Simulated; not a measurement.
The numbers below are computed, except where a source is named.
Rf III, configuration [Hg] 5f14 6p5 7s2 7p1 (not the ground configuration). Code: a radial shooting solver on a logarithmic mesh with Libxc functionals. Model: Dirac Kohn-Sham, BLYP, spin-unpolarised, spherical densities, finite nucleus; open shells fill j = l - 1/2 first; Fermi nuclear charge, rms radius 5.95 fm (estimated from 0.836 A^(1/3) + 0.57 fm). Some entries of the table are withheld. Estimate them.

orbital,occ.,eigenvalue (hartree),<r> (bohr),r(max) (bohr)
1s1/2,2,-5775.417,0.01125,0.006357
2s1/2,2,-1133.793,0.04625,0.03978
2p1/2,2,-1100.423,0.03662,(1)
2p3/2,4,-836.0774,0.04863,(2)
3s1/2,2,-297.6209,0.1214,0.1133
3p1/2,2,-281.7757,0.1130,0.1039
3p3/2,4,-218.9560,0.1344,0.1247
3d3/2,4,-194.0785,0.1150,0.09486
3d5/2,6,-182.4083,0.1211,0.1001
4s1/2,2,-81.71113,0.2613,0.2510
4p1/2,2,(3),0.2575,0.2457
4p3/2,4,(4),0.2977,0.2845
4d3/2,4,-45.02470,0.2904,0.2708
4d5/2,6,-42.02289,0.3016,0.2813
4f5/2,6,-26.45549,0.2826,0.2329
4f7/2,8,-25.60257,0.2879,0.2373
5s1/2,2,-20.01261,0.5259,0.5064
5p1/2,2,-16.81341,0.5390,0.5145
5p3/2,4,-12.15995,0.6223,0.5905
5d3/2,4,-7.48843,0.6731,0.6197
5d5/2,6,-6.80919,0.7007,0.6428
6s1/2,2,-3.69600,1.137,1.047
6p1/2,2,(5),1.244,1.122
6p3/2,3,(6),1.492,1.329
5f5/2,6,-1.57495,(7),0.7351
5f7/2,8,-1.46366,(8),0.7508
7s1/2,2,-0.81991,2.729,2.471
6d3/2,0,(9),2.052,1.705
6d5/2,0,(10),2.163,1.797
7p1/2,1,-0.59867,3.183,2.854
7p3/2,0,-0.48942,3.720,3.376

Answer. 
(1) 2p1/2 r(max) (bohr): 0.02712
(2) 2p3/2 r(max) (bohr): 0.03777
(3) 4p1/2 eigenvalue (hartree): -74.18962
(4) 4p3/2 eigenvalue (hartree): -56.83966
(5) 6p1/2 eigenvalue (hartree): -2.68777
(6) 6p3/2 eigenvalue (hartree): -1.90217
(7) 5f5/2 <r> (bohr): 0.9172
(8) 5f7/2 <r> (bohr): 0.9439
(9) 6d3/2 eigenvalue (hartree): -0.81714
(10) 6d5/2 eigenvalue (hartree): -0.75971

The run behind this needed 0.21 s of wall time on one thread (processor not recorded).
